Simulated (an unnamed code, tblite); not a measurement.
Forces on cis-Mo(NH3)2(CO)4 (C₄H₆MoN₂O₄) at its PBE-D4/def2-SVP geometry. Total charge 0; singlet.

In the def2 sets Mo takes a core potential; there is no spin–orbit coupling. The xTB rows come from tblite. LC-ωPBE has ω = 0.4 bohr⁻¹.

GFN2-xTB (tblite), largest force 2.71 eV/Å:

```xyz
17
positions Å, forces eV/Å
Mo   -0.236    0.208    0.289   -0.926    0.812    1.121
N     0.363    0.484   -1.964    0.192    0.119   -0.652
H     0.484    1.493   -2.119   -0.088   -0.339    0.171
H    -0.377    0.182   -2.610    0.201    0.085    0.317
H     1.236    0.041   -2.285   -0.303    0.118    0.205
C    -0.694   -0.066    2.174   -0.441   -0.371    2.023
O    -0.968   -0.230    3.305    0.614    0.407   -2.608
N     1.065   -1.744    0.217    0.353   -0.592   -0.011
H     0.571   -2.457    0.770    0.094    0.342   -0.159
H     1.980   -1.620    0.667   -0.355    0.058   -0.132
H     1.242   -2.171   -0.703   -0.112    0.229    0.287
C    -1.320    1.841    0.289   -1.137    1.767   -0.087
O    -1.969    2.819    0.290    1.490   -2.264    0.032
C    -1.927   -0.814   -0.187   -0.930   -0.729   -0.441
O    -2.947   -1.347   -0.396    2.263    1.288    0.570
C     1.329    1.343    0.918    1.084    0.592    0.253
O     2.168    2.036    1.344   -1.999   -1.522   -0.888
```

PBE0-D4/def2-TZVP (unnamed code), largest force 2.31 eV/Å:

```
Mo -0.180 0.151 0.207
N 0.173 0.151 -0.700
H -0.077 -0.581 0.114
H 0.420 0.169 0.393
H -0.514 0.253 0.207
C -0.431 -0.188 1.662
O 0.488 0.284 -2.002
N 0.377 -0.631 0.031
H 0.269 0.430 -0.315
H -0.537 -0.053 -0.258
H -0.114 0.267 0.534
C -0.967 1.429 0.058
O 1.152 -1.731 -0.007
C -1.877 -0.912 -0.315
O 2.019 1.051 0.410
C 1.456 1.283 0.827
O -1.657 -1.372 -0.848
```

LC-ωPBE/def2-TZVP (unnamed code), largest force 2.91 eV/Å:

```
Mo -0.267 0.228 0.313
N 0.242 0.150 -0.850
H -0.090 -0.592 0.146
H 0.420 0.166 0.427
H -0.551 0.263 0.246
C -0.489 -0.250 1.957
O 0.565 0.351 -2.362
N 0.465 -0.767 -0.008
H 0.255 0.464 -0.315
H -0.560 -0.028 -0.262
H -0.136 0.307 0.565
C -1.131 1.686 0.036
O 1.354 -2.045 0.010
C -2.428 -1.194 -0.425
O 2.535 1.326 0.521
C 1.904 1.657 1.062
O -2.089 -1.721 -1.061
```

Wall time of the runs with 17 atoms in the input: LC-wPBE/def2-TZVP single point in the unnamed code, 9.5 s on one NVIDIA H100 GPU, with 2 threads; PBE0-D4/def2-TZVP single point in the unnamed code, 11 s on one NVIDIA H100 GPU, with 2 threads. They ran on 2 threads of AMD EPYC 7R13, plus one NVIDIA H100 GPU. The hosts and some GPUs were shared, so the times are rough. The unnamed code was a development build.
